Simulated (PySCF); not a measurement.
**Broadened absorption spectrum of C5H7F3O**

C5H7F3O.
Numbering: `[CH2:1]=[CH:2][CH2:3][O:4][C:5]([F:6])([F:7])[CH2:8][F:9]` (hydrogens: H10, H11 on C1; H12 on C2; H13, H14 on C3; H15, H16 on C8)

Method: TDDFT B3LYP/def2-SVPD, vertical, gas phase, core orbitals frozen in the response in PySCF. Isolated species at its GFN2-xTB geometry (one conformer only). Torsions of this conformer, `[CH2:1]=[CH:2][CH2:3][O:4][C:5]([F:6])([F:7])[CH2:8][F:9]`: C1–C2–C3–O4 135°, C2–C3–O4–C5 179°, C3–O4–C5–F6 57°, O4–C5–C8–F9 -179°.

Computed states:

```json
{"state": "S1", "E (eV)": "7.23", "f": "0.207"}
{"state": "S2", "E (eV)": "7.42", "f": "0.050"}
{"state": "S3", "E (eV)": "7.85", "f": "0.083"}
{"state": "S4", "E (eV)": "7.93", "f": "0.083"}
{"state": "S5", "E (eV)": "7.99", "f": "0.091"}
{"state": "S6", "E (eV)": "8.03", "f": "0.0021"}
{"state": "S7", "E (eV)": "8.41", "f": "0.0072"}
{"state": "S8", "E (eV)": "8.49", "f": "0.0092"}
```

Broadening: Gaussians 0.4 eV wide at half height, area fixed by f = 4.319×10⁻⁹ ∫ε dν̃. The width is an assumption, not a result. The curve ends short of the highest state used, and states not computed would add to its high-energy end.

Q: What does the envelope look like, and where are its maxima?

A: 
```tsv
E (eV)	ε (L mol⁻¹ cm⁻¹)
6.63	25
6.68	69
6.72	145
6.76	288
6.81	628
6.85	1101
6.89	1828
6.94	3192
6.98	4690
7.02	6531
7.07	9165
7.11	11328
7.15	13295
7.20	15120
7.24	15851
7.28	15844
7.33	14855
7.37	13459
7.41	11762
7.46	9590
7.50	8093
7.54	7018
7.59	6469
7.63	6746
7.67	7648
7.71	9083
7.76	11356
7.80	13260
7.84	14937
7.89	16321
```

Maxima: 171 nm (7.26 eV), ε about 16000, made up of S1 (86%) and S2 (14%) (ε in L mol⁻¹ cm⁻¹; maxima over ε = 5, shares over 10%). At its high-energy end, 7.89 eV, the curve is still rising (ε about 16000, from S3, S4 and S5).

Q: Coming from long wavelengths, where does ε first pass 100 L mol⁻¹ cm⁻¹?

A: At about 185 nm (6.70 eV), 0.53 eV below S1.

Q: What would ε be at 7.26 eV, the highest of these maxima, with half the width (0.2 eV)?

A: About 27700 L mol⁻¹ cm⁻¹ against 15900, a factor of about 1.7; a lone state at its own centre would give exactly 2.

The TDDFT B3LYP/def2-SVPD run behind this (16 atoms in its input) took 1.9 min of wall time on one thread of Arm Neoverse N1, with a peak memory of 1 GiB. The host was shared with other jobs, which can slow a run.
